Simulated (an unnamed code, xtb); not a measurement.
**Relative energy of two structures of CAgGaO2**

Structure X: a singlet given by its coordinates. Structure Y: a singlet given by its coordinates. Both are isolated molecules in the gas phase, relaxed with BLYP-D3(BJ)/def2-SVP.

X (Å):

| atom | x (Å) | y (Å) | z (Å) |
| --- | --- | --- | --- |
| C | -0.3150 | -1.9377 | 0.4285 |
| Ag | 1.4786 | -1.1529 | 2.4271 |
| Ga | -2.4392 | -2.3214 | -0.0871 |
| O | 0.9162 | -1.8513 | 0.2714 |
| O | -0.9718 | -1.6896 | 1.5064 |

Close contacts (Å): C1–Ag2 2.80, C1–Ga3 2.22, C1–O4 1.24, C1–O5 1.29, Ag2–O4 2.33, Ag2–O5 2.67, Ga3–O5 2.26.

Y (Å):

```yaml
atoms:
  - { symbol: C, position_ang: [-0.2133, -2.3053, 0.3366] }
  - { symbol: Ag, position_ang: [1.1492, -1.1238, 1.8301] }
  - { symbol: Ga, position_ang: [-1.4519, -0.5417, 2.1931] }
  - { symbol: O, position_ang: [0.4754, -2.9955, -0.3670] }
  - { symbol: O, position_ang: [-1.4153, -2.0121, 0.5321] }
```

Close contacts (Å): C1–Ag2 2.34, C1–O4 1.20, C1–O5 1.25, Ag2–Ga3 2.69, Ga3–O5 2.22.

Task: Which of the two would you expect CCSD(T)/def2-SVP + ΔMP2/def2-TZVPP electronic energies to favour?

Result: Structure Y; the calculation gives E(Y) − E(X) = −21.7 kcal/mol.

The same difference at several levels:

```
                             level              geometry  E(Y) − E(X) (kcal/mol)  departure from the last row (kcal/mol)  job, with rough time for the two
              BLYP-D3(BJ)/def2-SVP  BLYP-D3(BJ)/def2-SVP                     −20.7                                    +1.0                optimisation, 43 s
                       HF/def2-SVP  BLYP-D3(BJ)/def2-SVP                      +9.9                                   +31.6           part of the CCSD(T) run
                      MP2/def2-SVP  BLYP-D3(BJ)/def2-SVP                     −23.8                                    −2.1           part of the CCSD(T) run
                  CCSD(T)/def2-SVP  BLYP-D3(BJ)/def2-SVP                     −16.2                                    +5.5                      single point
CCSD(T)/def2-SVP + ΔMP2/def2-TZVPP  BLYP-D3(BJ)/def2-SVP                     −21.7                                                        single point, 75 s
```

HF/def2-SVP puts the two in the other order. The largest departure from CCSD(T)/def2-SVP + ΔMP2/def2-TZVPP is that of HF/def2-SVP, 31.6 kcal/mol. Levels run at GFN2-xTB geometries aren't shown. The last row adds to CCSD(T) the change of the MP2 difference between the two basis sets, here −5.5 kcal/mol, a large step that makes the value less sure.

With harmonic frequencies from BLYP-D3(BJ)/def2-SVP (ideal gas, rigid rotor, one conformer each, 400 K, 1 atm): on the last row, ΔE + ΔZPE = −21.3 kcal/mol. A mode under 50 cm⁻¹ makes harmonic enthalpies and free energies unreliable, so none is given.

The T1 diagnostic of structures X and Y is large, so the coupled-cluster value is less sure. The correlated steps freeze 12 core orbitals; the filled d shell of Ga is correlated; the last core shell of Ag is correlated, in a basis made for valence electrons. Atoms past krypton carry core potentials in the def2 sets and no spin–orbit term is included. Codes used: unnamed code; the last row on 2 threads of Arm Neoverse V1 on a shared host.

Time and hardware: 14 timed runs behind this (inputs of 5 atoms), on 2 threads of Arm Neoverse V1. The machines were shared, so the times are rough. The unnamed code was a development build.
